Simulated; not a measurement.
Program: an electronic-structure code. Geometries: PBE0-D4/def2-TZVP. ΔE: electronic, gas phase. CBS: MP2 limit from def2 TZ/QZ plus the TZ coupled-cluster correction, frozen cores. Elements past krypton have def2 core potentials. For Sb outer-core shells are correlated without core-valence functions, which leaves a few kJ/mol of doubt a bond. One conformer a species, not always the lowest.

Reaction (ligand exchange at the Si–C bond): `C[SiH2][CH2][SbH2]` + `OB(O)S` → `C[SiH2]SB(O)O` + `[CH3][SbH2]`

```tsv
species	MP2/def2-QZVPP energy (Eh)
`C[SiH2][CH2][SbH2]`	-610.33654
`OB(O)S`	-574.75763
`C[SiH2]SB(O)O`	-904.28619
`[CH3][SbH2]`	-280.83354
```

Task: Work out ΔE.

Result: ΔE = (-904.28619) + (-280.83354) − (-610.33654) − (-574.75763) = -0.02556 Eh = -67.1 kJ/mol. CCSD(T)/CBS gives -65.0 kJ/mol.

Largest T1 diagnostic among the species: 0.013.

In def2-TZVPP, CCSD(T) changes the Hartree–Fock value by +7.8 kJ/mol (the triples alone add −0.1 kJ/mol) and MP2 changes it by +5.1 kJ/mol.

Wall-clock times of runs on species here: PBE0-D4/def2-TZVP vibrational analysis (3 runs), 37 s to 2.6 min each. They ran on 2 to 4 threads of Intel Xeon Platinum 8488C (where recorded). Some shared hosts; development build.
